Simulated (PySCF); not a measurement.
# Magnetic susceptibility: `C#C[Si@H]([AsH2])C=C`, C4H7AsSi

Molfile (atoms numbered from 1):
```
C4H7AsSi
     RDKit          3D

 13 12  0  0  0  0  0  0  0  0999 V2000
   -1.1228    2.9750   -0.0858 C   0  0  0  0  0  0  0  0  0  0  0  0
   -0.5753    1.9145    0.1549 C   0  0  0  0  0  0  0  0  0  0  0  0
    0.2747    0.3116    0.4459 Si  0  0  2  0  0  4  0  0  0  0  0  0
    1.5715   -0.1364   -1.4870 As  0  0  0  0  0  3  0  0  0  0  0  0
   -0.9906   -1.0423    0.6954 C   0  0  0  0  0  0  0  0  0  0  0  0
   -1.1195   -2.1112   -0.0970 C   0  0  0  0  0  0  0  0  0  0  0  0
   -1.6101    3.9118   -0.2914 H   0  0  0  0  0  0  0  0  0  0  0  0
    1.1151    0.4661    1.6720 H   0  0  0  0  0  0  0  0  0  0  0  0
    2.4367   -1.1454   -0.7332 H   0  0  0  0  0  0  0  0  0  0  0  0
    2.5154    1.0131   -1.1506 H   0  0  0  0  0  0  0  0  0  0  0  0
   -1.6696   -0.9418    1.5534 H   0  0  0  0  0  0  0  0  0  0  0  0
   -0.4812   -2.2678   -0.9749 H   0  0  0  0  0  0  0  0  0  0  0  0
   -1.8755   -2.8828    0.0870 H   0  0  0  0  0  0  0  0  0  0  0  0
  1  2  3  0
  2  3  1  0
  3  4  1  0
  3  5  1  0
  5  6  2  0
  1  7  1  0
  3  8  1  1
  4  9  1  0
  4 10  1  0
  5 11  1  0
  6 12  1  0
  6 13  1  0
M  END
```

Theory: GIAO HF/3-21G magnetisability, non-relativistic, IEF-PCM acetonitrile in PySCF 2.14.0. Geometry: PBE0-D3(BJ)/def2-SVP.

The calculation is non-relativistic, which matters for the atoms heavier than Zn.

Task: How diamagnetic is it, and how anisotropic?

Result: Isotropic -1535 × 10⁻³⁰ J/T², or -92.5 × 10⁻⁶ cm³/mol; principal values -1715, -1481, -1411 × 10⁻³⁰ J/T², anisotropy 276 × 10⁻³⁰ J/T² (root of half the summed squared differences of the principal values). The susceptibility is in cgs units.

Task: Split it along the inertial axes a, b, c into diamagnetic and paramagnetic parts about the centre of mass, with the quadrupole moment.

Result: 
```csv
axis,χ (10⁻⁶ cm³/mol),diamagnetic (10⁻⁶ cm³/mol),paramagnetic (10⁻⁶ cm³/mol),summed x² of all electrons (Å²),quadrupole Θ (D Å)
a,-89.5,-746.9,657.5,183.4,+0.36
b,-93.9,-918.0,824.1,143.1,+7.63
c,-94.1,-1385.3,1291.2,33.0,-8.00
```
Anisotropies 2χaa − χbb − χcc = +9.0 and 2χbb − χaa − χcc = -4.2 × 10⁻⁶ cm³/mol. Θ is traceless in Buckingham's convention.

The PySCF run behind this (13 atoms in its input) took 5.5 s (wall time) on one thread of Arm Neoverse V2, with a peak memory of 0.7 GiB. The host was shared with other jobs.
